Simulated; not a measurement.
Values are calculated unless marked as measured or tabulated.
Species: Lr. Configuration: [Rn] 5f14 7s2 7p1 (the NIST ground configuration). Level of theory: scalar-relativistic Kohn-Sham, PBE, spin-polarised, spherical densities, point nucleus; open shells are filled with parallel spins first (spin-orbit coupling, left out, can overturn this in heavy ions) (a radial shooting solver on a logarithmic mesh with Libxc functionals).

Unscreened Slater integrals over Kohn-Sham orbitals (hartree). They are taken over the spin-up orbitals.

integral,value
"F0(7p,7p)",0.17586
"F2(7p,7p)",0.094485
"F0(7p,7s)",0.20557
"G1(7p,7s)",0.10208
"F0(7p,5f)",0.23017
"F2(7p,5f)",0.026033
"G2(7p,5f)",0.0061605
"G4(7p,5f)",0.0054030
"F0(7p,6p)",0.22569
"F2(7p,6p)",0.041781
"G0(7p,6p)",0.0066452
"G2(7p,6p)",0.0089577
"F0(7s,7s)",0.26906
"F0(7s,5f)",0.34449
"G3(7s,5f)",0.015592
"F0(7s,6p)",0.33258
"G1(7s,6p)",0.034545
"F0(5f,5f)",0.92243
"F2(5f,5f)",0.45597
"F4(5f,5f)",0.29786
"F6(5f,5f)",0.21888
"F0(5f,6p)",0.69148
"F2(5f,6p)",0.29062
"G2(5f,6p)",0.17703
"G4(5f,6p)",0.13186
"F0(6p,6p)",0.59956
"F2(6p,6p)",0.32674

Derived for the open shells (J is the average intra-shell exchange parameter used in DFT+U). 7p: J = F2/5 = 0.01890 hartree.

The run behind this took 0.44 s (wall time) on one thread (processor not recorded).
